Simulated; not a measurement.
Exchange energies: the exact (Fock) value of the Kohn-Sham orbitals and density-functional approximations, as 100 (|E| - |E exact|)/|E exact|, negative where the magnitude is too small. Species: Fr [Rn] 7s1; Tc+ [Kr] 4d5 5s1; Re [Xe] 4f14 5d5 6s2. Method: non-relativistic Kohn-Sham, exchange-only B88, spin-polarised, spherical densities, point nucleus; computed with a radial shooting solver on a logarithmic mesh with Libxc functionals. Every spin shell is full or empty, so the densities are truly spherical. Functionals are evaluated on that one density, not self-consistently.

| functional | Fr | Tc+ | Re |
|---|---|---|---|
| exact (hartree) | -394.291 | -124.172 | -309.874 |
| LDA | -3.70 | -5.15 | -3.81 |
| RPBE | -0.27 | -0.19 | -0.11 |
| WC | -0.64 | -0.90 | -0.53 |
| SOGGA | -1.79 | -2.39 | -1.74 |
| B86b | -0.05 | +0.03 | +0.12 |
| G96 | +0.43 | +0.35 | +0.57 |
| EV93 | -0.58 | -0.17 | -0.38 |
| APBE | +0.19 | +0.37 | +0.37 |
| revTPSS | -0.93 | -0.87 | -0.80 |
| r2SCAN | -0.23 | -0.05 | -0.09 |
| TASK | -1.79 | -2.30 | -1.81 |

Cost: 3 timed runs behind this needed 0.17 to 0.26 s of wall time each, on one thread (processor not recorded).
